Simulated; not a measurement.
Trial structure: SbF3 (intended: SMILES [F][Sb]([F])[F]), bond Sb1-F3 stretched by 1.4 A.

```xyz
4

Sb     0.0502    -0.2819     1.0799
F     -1.2135    -1.2199    -0.0728
F     -0.3185     2.3884    -0.9089
F      1.4818    -0.8866    -0.0982
```
Charge 0, spin multiplicity 1.

The numbers are results of PBE/def2-TZVP with def2 ECPs, restricted as run, not measurements.

After 9 energy evaluations the energy has fallen by 373.4 kJ/mol and the intended bonds are there. Against the start: Newly counted as bonds: Sb1–F3 (3.35 → 1.92 Å). The end point (C3v): minimum.

Final geometry:
```xyz
4

Sb    -0.0097     0.1370     0.7342
F     -1.3021    -1.0229    -0.0799
F     -0.2021     1.5524    -0.5453
F      1.5139    -0.6665    -0.1091
```

Bonds are judged by distance (1.2 times the sum of covalent radii, 1.32 for bridging hydrogen, 1.5 where pieces are held stiffly; atoms across a flat four-ring of two O, N, S or halogen bridges, and doubly bridged s-block atoms, are not joined).
